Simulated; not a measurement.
Reaction (formal exchange of groups at the Hf–O bond): `C#[C][Hf]([OH])([F])[F]` + `C#CO` → `C#[C][Hf]([F])([F])[C]#C` + hydrogen peroxide

Computed with an electronic-structure code on PBE0-D4/def2-TZVP structures; ΔE is electronic, products minus reactants. CBS: MP2 limit from def2 TZ/QZ plus the TZ coupled-cluster correction, frozen cores. This one scheme is used for every species. DFT in def2-TZVPP. def2 core potentials past Kr. For Hf outer-core shells are correlated without core-valence functions, which leaves a few kJ/mol of doubt a bond. Each species was taken in one conformer, which may not be the lowest.

`C#[C][Hf]([OH])([F])[F]`:

Cartesian coordinates in Å:
```
C 2.046 -0.393 -1.417
C 1.141 -0.117 -0.657
Hf -0.459 0.408 0.735
O -2.031 -0.521 0.215
F -0.738 2.289 0.674
F 0.067 -0.092 2.495
H 2.842 -0.636 -2.086
H -2.868 -0.937 0.041
```

`C#CO`:

Cartesian coordinates in Å:
```
C -0.390 1.009 0.262
C -0.007 -0.118 0.129
O 0.390 -1.355 0.058
H -0.729 2.009 0.373
H 0.736 -1.545 -0.822
```

`C#[C][Hf]([F])([F])[C]#C`:

```xyz
9

C    -2.470    1.189   -0.954
C    -1.564    0.822   -0.233
Hf    0.065    0.157    1.040
F    -0.609   -1.020    2.358
F     0.872    1.658    1.860
C     1.539   -0.883   -0.168
C     2.357   -1.463   -0.854
H    -3.264    1.511   -1.591
H     3.075   -1.972   -1.458
```

`OO`:

Cartesian coordinates in Å:
```
O -0.599 0.455 -0.101
O 0.324 -0.422 0.541
H -0.879 -0.086 -0.849
H 1.154 0.053 0.409
```

```
             level  ΔE (kJ/mol)
      CAM-B3LYP-D4        364.2
           ωB97M-V        354.3
          PBE-QIDH        366.5
            revPBE        332.5
              BLYP        336.3
         CAM-B3LYP        365.2
    MP2/def2-TZVPP        361.0
SCS-MP2/def2-TZVPP        350.4
```

Problem. What does CCSD(T)/CBS give? (Estimate.)

Solution. The program gave: +350.8 kJ/mol. The listed levels differ from it by 13.4, 3.5, 15.7, -18.3, -14.5, 14.4, 10.2, -0.4 kJ/mol.

Largest T1 diagnostic among the species: 0.016.

From r2SCAN to r2SCAN0 (25 % exact exchange), in def2-TZVPP and without D4, ΔE moves by +12.8 kJ/mol. At CCSD(T), def2-SVP lies +12.3 kJ/mol from the extrapolated value and def2-TZVPP −7.7 kJ/mol. Leaving LDA and LC-ωPBE aside and taking each functional with its dispersion term where it has one, the values, not all of them listed here, spread over 33.6 kJ/mol, from revPBE-D4 to PBE-QIDH. LDA lies +33.5 kJ/mol from PBE without D4.

CCSD(T)/CBS has its own doubt, a few kJ/mol and more with outer-core shells, so smaller differences from it don't rank the levels.

Wall times of runs on species here (4 to 9 atoms): revPBE-D4/def2-TZVPP single point (4 runs), 0.4 to 2.1 s each; PBE0-D4/def2-TZVPP single point (4 runs), 0.45 to 2.8 s each; B3LYP-D4/def2-TZVPP single point (4 runs), 0.65 to 4.3 s each; wB97M-V/def2-TZVPP single point (4 runs), 1.7 to 11 s each; PBE0-D4/def2-TZVP relaxation (4 runs), 3.5 to 40 s each; CCSD(T)/def2-TZVPP single point (4 runs), 1.1 s to 4.5 min each. They ran on 2 to 8 threads of Arm Neoverse V2 (where recorded). Some hosts were shared, and the program was a development build.
